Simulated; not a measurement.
Values are calculated unless marked as measured or tabulated.
Species: the boron ion B2+. Configuration: [He] 3d1 (not the ground configuration). Level of theory: scalar-relativistic Kohn-Sham, BLYP, spin-polarised, spherical densities, finite nucleus; open shells are filled with parallel spins first; Fermi nuclear charge, rms radius 2.406 fm (a radial shooting solver on a logarithmic mesh with Libxc functionals).

Normalised radial functions P(r) = r R(r), r in bohr:

r	1s down	3d up
0.01251	0.2474	0.0000
0.014	0.2746	0.0000
0.01565	0.3046	0.0000
0.01751	0.3375	0.0000
0.01958	0.3735	0.0000
0.02191	0.4129	0.0000
0.0245	0.4558	0.0000
0.02741	0.5025	0.0000
0.03065	0.5529	0.0000
0.03429	0.6072	0.0000
0.03835	0.6654	0.0000
0.04289	0.7275	0.0000
0.04798	0.7933	0.0001
0.05366	0.8624	0.0001
0.05955	0.9293	0.0001
0.0666	1.0035	0.0001
0.0745	1.0792	0.0002
0.08332	1.1554	0.0003
0.0932	1.2308	0.0004
0.1042	1.3037	0.0005
0.1166	1.3724	0.0007
0.1304	1.4347	0.0010
0.1459	1.4883	0.0014
0.1632	1.5309	0.0019
0.1825	1.5599	0.0025
0.2041	1.5728	0.0034
0.2283	1.5676	0.0047
0.2554	1.5425	0.0063
0.2856	1.4964	0.0084
0.3195	1.4289	0.0113
0.3574	1.3408	0.0150
0.3997	1.2340	0.0199
0.4471	1.1114	0.0263
0.5001	0.9774	0.0345
0.5593	0.8370	0.0450
0.6256	0.6960	0.0583
0.6998	0.5602	0.0749
0.7827	0.4349	0.0954
0.8755	0.3246	0.1204
0.9792	0.2319	0.1504
1.095	0.1579	0.1854
1.225	0.1016	0.2256
1.37	0.0612	0.2735
1.533	0.0342	0.3278
1.714	0.0176	0.3857
1.917	0.0083	0.4440
2.128	0.0038	0.4941
2.38	0.0015	0.5381
2.662	0.0005	0.5670
2.977	0.0001	0.5761
3.33	0.0000	0.5625
3.725	0.0000	0.5256
4.166	0.0000	0.4679
4.66	0.0000	0.3948
5.212	0.0000	0.3143
5.83	0.0000	0.2347
6.521	0.0000	0.1634
7.294	0.0000	0.1052
8.158	0.0000	0.0622
9.125	0.0000	0.0335
10.21	0.0000	0.0162
11.42	0.0000	0.0070

1s down: eigenvalue -222.78 eV, 0 radial nodes, <r> = 0.327 bohr, 90 % of the charge inside 0.587 bohr. 3d up: eigenvalue -11.091 eV, 0 radial nodes, <r> = 3.45 bohr, 90 % of the charge inside 5.18 bohr.

Empty levels of this run are not shown, since the potential may be unsettled where no density lies.

Timing: the calculation behind this took 0.54 s (wall time) on one thread (processor not recorded).
